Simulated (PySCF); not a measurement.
**Unknown compound**

The spectra below were simulated for a compound C₇H₁₂N₂.

1H NMR (400 MHz, computed): δ 7.17 (m, 1H), 6.55 (m, 1H), 3.72 (s, 3H), 2.65 (sept, 1H), 1.36 (d, 6H).

13C{1H} NMR (computed): δ 155.6 (C), 140.1 (CH), 119.0 (CH), 33.3 (CH3), 32.8 (CH), 25.9 (CH3, 2C).

Computed data (PySCF): GFN2-xTB geometry, shieldings: GIAO PBE0/pcSseg-1. Equivalent nuclei averaged, single conformer, no relativistic terms, no solvent model.

Shifts are taken against calculated references (same method and geometry level): 1H (σ = 31.72 ppm) and 13C (σ = 186.93 ppm) against TMS.

Question: Choose the structure that fits.
A. CC(C)c1cn(C)cn1
B. Cc1ccnn1C(C)C
C. CC(C)/N=C/C#CCN
D. CC(C)(C)c1cn[nH]c1

Answer: A. 

- The formula gives 3 degrees of unsaturation (1 ring in the answer).
- 6 carbon signals for 7 carbons: some carbons are equivalent by symmetry or fast rotation.
- Carbon types of the structure: 1 × C, 3 × CH, 3 × CH3, which accounts for all hydrogens.
- δC 155.6: substituted aromatic carbon next to a ring nitrogen.
- δC 140.1: aromatic CH between two ring heteroatoms.
- δC 119.0: aromatic CH next to a ring nitrogen.
- δH 3.72: hydrogen on a methyl carbon bonded to N; its carbon carries N, which withdraws density.
- δH 2.65: hydrogen on an sp3 CH on an aromatic ring; benzylic-type position, deshielded by the ring.

The others: Cc1ccnn1C(C)C has carbons computed at 142.0, 139.0, 110.0, 51.3, 25.4, 13.1; CC(C)/N=C/C#CCN would give 4 signals for carbon-bound and other non-exchanging H, not 5; CC(C)(C)c1cn[nH]c1 would give 5 carbon signals, not 6.

Shifts are as computed. Against solution values, carbons near 30 ppm lie about +3 ppm off and those near 130 ppm about +5 ppm. Of 1211 compounds with measured shifts, 218 miss one by over three times the rms of a fit or turn the order of signals round; such compounds aren't used in these exercises. No couplings were computed; multiplicities are counted from neighbouring protons, with m where these are inequivalent, close in shift, in a saturated or five-membered ring or joined by F or P, and br s for small geminal =CH2 splittings.

Run times: 4 timed runs behind this (PBE0/pcSseg-1 NMR shielding; inputs of 21 atoms) took 37 s to 2.5 min of wall time each, on one thread of various Arm Neoverse and Intel Xeon processors. The hosts were shared with other jobs, which can slow a run.
